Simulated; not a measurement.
Consider the redistribution: `COB(N)O[SiH3]` + `N[Si]F` → `COB(N)N` + `F[Si]O[SiH3]`.

Program: an electronic-structure code. Geometries: PBE0-D4/def2-TZVP. ΔE: electronic, gas phase. CBS: MP2 limit from def2 TZ/QZ plus the TZ coupled-cluster correction, frozen cores. This one scheme is used for every species. DFT in def2-TZVPP. One conformer a species, not always the lowest.

```csv
level,ΔE (kJ/mol)
r2SCAN-D4,-6.4
r2SCAN,-6.9
CCSD/def2-TZVPP,-9.4
CCSD/CBS(def2),-9.9
```

Question: What does CCSD(T)/CBS give? (Estimate.)

Answer: The calculation gave: -9.5 kJ/mol. The listed levels differ from it by 3.1, 2.6, 0.1, -0.4 kJ/mol.

Largest T1 diagnostic among the species: 0.014.

CCSD(T)/CBS has its own doubt, a few kJ/mol and more with outer-core shells, so smaller differences from it don't rank the levels.

Wall times of runs on species here: PBE0-D4/def2-TZVP vibrational analysis (3 runs), 21 s to 1.8 min each. They ran on 2 to 4 threads of Arm Neoverse V2 (where recorded). Some shared hosts; development build.
